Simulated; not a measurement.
System: C₆H₁₁S, net charge 0, doublet state. It need not be the lowest isomer of its formula. 
Coordinates optimised at B3LYP-D3(BJ)/def2-TZVP:
```xyz
18

C     -2.1985    -0.7016     0.2955
C     -1.8639     0.7377     0.1239
C     -0.4580     1.1783     0.3394
C      0.5391     0.2485    -0.3722
C      0.2621    -1.2165    -0.0382
C     -1.1719    -1.6073    -0.4036
S      2.2797     0.7304    -0.0681
H     -2.1988    -0.9570     1.3696
H     -3.2067    -0.9150    -0.0649
H     -2.6496     1.4748     0.0261
H     -0.3054     2.2084     0.0166
H     -0.2157     1.1559     1.4158
H      0.4346     0.3884    -1.4518
H      0.9786    -1.8534    -0.5585
H      0.4234    -1.3699     1.0350
H     -1.3008    -1.5247    -1.4870
H     -1.3523    -2.6522    -0.1406
H      2.2647     0.5226     1.2602
```
Charge 0, spin multiplicity 2.

Quantity: atomisation energy (electronic, to ground-state atoms), in kJ/mol. Cores are frozen in the correlated levels unless marked. Open shells are spin-unrestricted. No spin-orbit coupling. Non-relativistic. The coupled-cluster limit lacks core correlation, which all-electron functionals hold. Basis-set limits of correlation are two-point, X^-3; Hartree-Fock from the larger set. [CCSD(T)-MP2]/basis is that difference in the basis named.

```tsv
level	program	atomisation energy (kJ/mol)	minus last row
SVWN5/def2-TZVPD	unnamed code	8227.7	1043.8
BLYP/def2-TZVPD	unnamed code	7041.3	-142.6
B97M-V/def2-TZVPD	unnamed code	7203.1	19.2
PBE0/6-31G*	unnamed code	7251.6	67.7
PBE0-D3(BJ)/def2-TZVP	unnamed code + dftd3	7276.6	92.7
PBE0-D4/def2-TZVPD	unnamed code + dftd4	7275.6	91.7
PBE0/def2-QZVPP	unnamed code	7242.8	58.9
LC-wPBE-D3(BJ)/def2-TZVPD	unnamed code + dftd3	7244.0	60.1
wB97X-V/def2-TZVPD	unnamed code	7206.6	22.7
B2PLYP-D3(BJ)/def2-TZVPD	unnamed code + dftd3	7121.2	-62.7
MP2/STO-3G	unnamed code	7384.3	200.4
MP2/6-31G*	unnamed code	6657.3	-526.6
SCS-MP2/6-31G*	unnamed code	6588.2	-595.7
CCSD/6-31G*	unnamed code	6525.7	-658.2
RI-MP2/CBS(cc-pV(T+d)Z,cc-pV(Q+d)Z)+[CCSD(T)-MP2]/cc-pV(T+d)Z	unnamed code	7183.9	0.0
```
